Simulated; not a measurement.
Input:

Input:
```yaml
crystal:
  periodic: [false, false, false]
  atoms:
    - {symbol: O, position_ang: [-0.00000000, -0.00000000, -1.13481261]}
    - {symbol: C, position_ang: [0.00000000, 0.00000000, 0.04054995]}
    - {symbol: N, position_ang: [0.00000000, 0.00000000, 1.26217160]}
basis:
  gaussian:
    orbitals: def2-TZVPD
hamiltonian:
  xc: {name: r2SCAN}
total_charge: 1
magnetization: {spin_polarized: true, initial_magnetization: 2}
```

Task: What final total energy does it print?

Result: -167.54950 Eh (r2SCAN/def2-TZVPD). The basis has 114 functions.

This state (charge 1, triplet) is run at the relaxed geometry of the species with charge 0 and multiplicity 2.
